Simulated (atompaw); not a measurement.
# Pt PAW (atompaw): all-electron and pseudo phase curves

```json
{
 "Element": "Pt (Z = 78)",
 "Generator": "atompaw 4.2.0.5",
 "Type": "PAW",
 "Functional": "PBEsol",
 "Relativity": "scalar-relativistic",
 "Frozen core": "[Kr] 4d10 4f14",
 "Valence charge": "18",
 "Reference configuration": "5s2 5p6 5d9 6s0.75 6p0.25",
 "Partial waves": "5s (bound): rc 1.50 bohr; 6s (bound): rc 1.30 bohr; 5p (bound): rc 1.95 bohr; 6p (bound): rc 2.00 bohr; 5d (bound): rc 1.90 bohr; 5d channel at 0.45 Ry: rc 2.00 bohr",
 "Local potential": "ultrasoft scheme with l = 3 at -0.5 Ry, radius 1.90 bohr",
 "Core correction": "smooth core density matched at 1.05 bohr",
 "Augmentation charge": "sinc compensation charge, radius 1.70 bohr; PAW radius 2.00 bohr; waves and projectors: custom polynom gramschmidtortho"
}
```

The phase is arctan(r·u′/u) with u = r·R(r), unwrapped; energies in Ry, scanned from -10 to 5 Ry. A pole is an energy at which the radial function vanishes at the test radius. The pseudo phase is shifted by a multiple of π to meet the all-electron one at the reference energy, and phase errors are pseudo minus all-electron; the curves can meet again beyond the range given. Levels narrower than the energy grid can be missing from the lists of poles.

| channel | radius (bohr) | reference energy (Ry) | poles, all-electron | poles, pseudo | unbroken range about the reference energy with phases within 0.05 rad | phase error 1 Ry above the reference energy (rad) |
| --- | --- | --- | --- | --- | --- | --- |
| s | 2.01 | -0.45 | -7.42 | -7.42 | the whole range | -0.000 |
| p | 2.01 | -0.08 | -3.82 | -3.82 | the whole range | +0.002 |
| d | 2.01 | -0.49 | 0.82 | 0.82 | below 4.8 | +0.000 |

Phases in the d channel:

```tsv
E (Ry)	all-electron	pseudo
-10.00	1.410	1.411
-9.76	1.408	1.409
-9.52	1.405	1.407
-9.28	1.403	1.404
-9.04	1.401	1.402
-8.80	1.398	1.399
-8.56	1.396	1.397
-8.32	1.393	1.394
-8.08	1.390	1.391
-7.84	1.387	1.388
-7.60	1.384	1.385
-7.36	1.380	1.381
-7.12	1.377	1.378
-6.88	1.373	1.374
-6.64	1.369	1.370
-6.40	1.365	1.365
-6.16	1.360	1.361
-5.92	1.355	1.356
-5.68	1.350	1.351
-5.44	1.344	1.345
-5.20	1.337	1.338
-4.96	1.331	1.331
-4.72	1.323	1.324
-4.48	1.315	1.315
-4.24	1.305	1.306
-4.00	1.294	1.295
-3.76	1.282	1.283
-3.52	1.268	1.269
-3.28	1.252	1.253
-3.04	1.233	1.234
-2.80	1.210	1.210
-2.56	1.181	1.181
-2.32	1.144	1.145
-2.08	1.095	1.095
-1.84	1.026	1.027
-1.60	0.923	0.924
-1.36	0.756	0.757
-1.12	0.460	0.460
-0.88	-0.052	-0.051
-0.64	-0.640	-0.640
-0.40	-1.031	-1.031
-0.16	-1.248	-1.248
0.08	-1.377	-1.377
0.32	-1.461	-1.461
0.56	-1.521	-1.521
0.80	-1.567	-1.567
1.04	-1.604	-1.604
1.28	-1.635	-1.635
1.52	-1.662	-1.662
1.76	-1.687	-1.687
2.00	-1.710	-1.710
2.24	-1.733	-1.732
2.48	-1.756	-1.755
2.72	-1.779	-1.777
2.96	-1.804	-1.801
3.20	-1.831	-1.827
3.44	-1.860	-1.854
3.68	-1.894	-1.885
3.92	-1.932	-1.920
4.16	-1.978	-1.960
4.40	-2.034	-2.008
4.64	-2.104	-2.065
4.88	-2.194	-2.137
```

The atompaw run behind this took 24 s (wall time) on one thread (processor not recorded).
